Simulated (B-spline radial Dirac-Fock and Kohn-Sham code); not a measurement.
## Form factor and incoherent scattering function of Am⁵¹⁺

System: americium as Am⁵¹⁺ in the configuration 1s2 2s2 2p6 3s2 3p6 3d10 4s2 4p6 4d8.

Level of theory: relativistic Hartree-Fock (Dirac-Fock) wave functions, averaged over the configuration; a B-spline atomic structure program. f₀ is the Fourier transform of the spherical electron density, S the Waller-Hartree incoherent function, and s = sin θ/λ.

| s (Å⁻¹) | f₀ | S |
| --- | --- | --- |
| 0 | 44.000 | 0.000 |
| 0.05 | 43.963 | 0.031 |
| 0.1 | 43.851 | 0.125 |
| 0.15 | 43.665 | 0.279 |
| 0.2 | 43.407 | 0.493 |
| 0.25 | 43.079 | 0.763 |
| 0.3 | 42.684 | 1.086 |
| 0.35 | 42.224 | 1.458 |
| 0.4 | 41.704 | 1.874 |
| 0.45 | 41.127 | 2.330 |
| 0.5 | 40.497 | 2.822 |
| 0.6 | 39.100 | 3.890 |
| 0.7 | 37.552 | 5.039 |
| 0.8 | 35.894 | 6.235 |
| 0.9 | 34.169 | 7.448 |
| 1 | 32.416 | 8.654 |
| 1.1 | 30.671 | 9.837 |
| 1.2 | 28.966 | 10.989 |
| 1.4 | 25.775 | 13.180 |
| 1.6 | 22.984 | 15.223 |
| 1.8 | 20.646 | 17.129 |
| 2 | 18.742 | 18.904 |
| 2.5 | 15.417 | 22.742 |
| 3 | 13.162 | 25.724 |
| 3.5 | 11.232 | 28.045 |
| 4 | 9.473 | 29.943 |
| 5 | 6.811 | 32.957 |
| 6 | 5.385 | 35.237 |

f₀ starts at the number of electrons, 44, and has fallen to half at s ≈ 1.68 Å⁻¹. The sum of ⟨r²⟩ over the electrons is 2.033 bohr².

Values without a named source are computed, but for edge energies of neutral atoms, which are taken from tables.
